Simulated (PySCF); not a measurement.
# How exact exchange moves a shielding

Molecule: `Br[SiH2][O][GeH3]`, BrGeH5OSi.

Mapped SMILES: `[GeH3:1][O:2][SiH2:3][Br:4]`. Each H is labelled by its parent atom.

GIAO shieldings (ppm, equivalent atoms averaged) in PySCF 2.14 on the PBE0-D3(BJ)/def2-SVP geometry, basis pcSseg-2, gas phase, non-relativistic:

```tsv
functional	exact exchange (%)	σ(Ge1)	σ(O2)	σ(Si3)	σ(Br4)
BLYP	0	1345.6	274.4	329.9	2465.7
BP86	0	1351.8	279.8	336.6	2483.6
PBE	0	1362.9	280.0	337.5	2484.2
PBE0	25	1424.1	295.9	355.9	2553.8
mPW1PW91	25	1418.2	295.5	355.2	2552.7
BHandHLYP	50	1468.6	304.2	366.9	2593.0
HF	100	1591.7	325.0	409.9	2695.0
```

Q: Fit each shielding as a line in the percentage of exact exchange.

A: σ(Ge1) = 1355.7 + 2.36 x (rms 6.5 ppm); σ(O2) = 280.1 + 0.47 x (rms 3.1 ppm); σ(Si3) = 335.0 + 0.74 x (rms 3.2 ppm); σ(Br4) = 2484.8 + 2.17 x (rms 10.8 ppm). The functionals also differ in their semilocal parts, which the line can't hold; Hartree–Fock has no correlation at all.

Q: What does the line predict for B3LYP (20 %), and what does the run give?

A: σ(Ge1): 1402.9 predicted, 1394.1 computed; σ(O2): 289.5 predicted, 288.1 computed; σ(Si3): 349.8 predicted, 344.2 computed; σ(Br4): 2528.2 predicted, 2522.3 computed ppm.

Cost: 8 timed runs behind this (inputs of 9 atoms) took 26 to 39 s of wall time each (median 37 s), on one thread of Arm Neoverse V2. Of these: HF/pcSseg-2 NMR shielding, 26 s; B3LYP/pcSseg-2 NMR shielding, 35 s; BLYP/pcSseg-2 NMR shielding, 39 s; BP86/pcSseg-2 NMR shielding, 39 s. This isn't a like-for-like benchmark. The hosts were shared, so the times are rough.
